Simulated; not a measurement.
A rate constant, worked out

An elementary step of C$_{2}$H$_{7}$BFN, closed shell (C₂H₇BFN ([CH3][N]([CH3])[BH][F]) → C₂H₅BFN ([CH3][N]1[CH2][B]1[F]) + H₂; B–H, C–H broken or loosened, B–C, H–H formed or tightened). The start structure is the reactant molecule, and the electronic barrier above it is 3.568 eV by CCSD(T) at an estimated basis limit (MP2 extrapolated from triple and quadruple zeta, plus CCSD(T) − MP2 in triple zeta). Computed with an electronic-structure code (basis: def2-TZVPP and def2-QZVPP); correlated methods freeze the cores. Extrapolation: Hartree–Fock as exp(−7.88 √X), correlation as X^−2.97. Harmonic wavenumbers at PBE0-D4/def2-TZVP, in cm⁻¹:

Start: 172, 207, 257, 260, 327, 385, 546, 867, 889, 1081, 1085, 1115, 1122, 1180, 1250, 1300, 1439, 1459, 1476, 1486, 1489, 1497, 1582, 2624, 3016, 3023, 3064, 3071, 3146, 3160.

Saddle: 642i, 189, 229, 250, 398, 449, 575, 799, 832, 878, 972, 1032, 1081, 1097, 1156, 1199, 1212, 1316, 1435, 1443, 1480, 1495, 1510, 2122, 2383, 2972, 3067, 3074, 3125, 3171.

(1) Work out the transition-state-theory rate constant at 500 K from these numbers alone (harmonic vibrations; rotation, path degeneracy and anharmonicity left out), and the Wigner tunnelling factor. Use 1 cm⁻¹ = 1.2398 × 10⁻⁴ eV and k_B = 8.617 × 10⁻⁵ eV/K.

No T1 diagnostic of these runs exceeds 0.013.

Answers

(1) Zero-point energies, half the sums: start 43575/2 cm⁻¹ = 2.7013 eV; saddle, real modes only, 40941/2 cm⁻¹ = 2.5380 eV.
Barrier with zero-point energy: 3.568 + 2.5380 − 2.7013 = 3.4047 eV.
k_BT = 0.04309 eV, so the barrier is 79.02 k_BT.
Vibrational partition functions from the zero-point level, ln q = −Σ ln(1 − exp(−hν/k_BT)): start 4.684, saddle 3.870.
k = (k_BT/h) exp(ln q‡ − ln q) exp(−E0/k_BT), with log₁₀(k_BT/h in s⁻¹) = 13.02: log₁₀ k = 13.02 + (-0.814 − 79.02)/2.3026 = -21.65, so k ≈ 2 × 10^(-22) s⁻¹.
Wigner factor: 1 + (hν‡/k_BT)²/24 = 1 + (1.85)²/24 = 1.14. A change of 1 kcal/mol (0.043 eV) in the barrier would change k by a factor of 2.7 at this temperature.

Labels in which every atom is bracketed show which atoms are joined, not bond orders.

For scale, one of the runs: CCSD(T)/def2-TZVPP, 253 basis functions, launched by `dft run in.yaml --threads 4 --pin off --events-out ev --progress --plain --max-ram 9574MiB`. Time: 2.9 min of wall clock on 4 CPU threads of an Arm Neoverse V1; the host was shared. Peak host memory: 6 GiB.
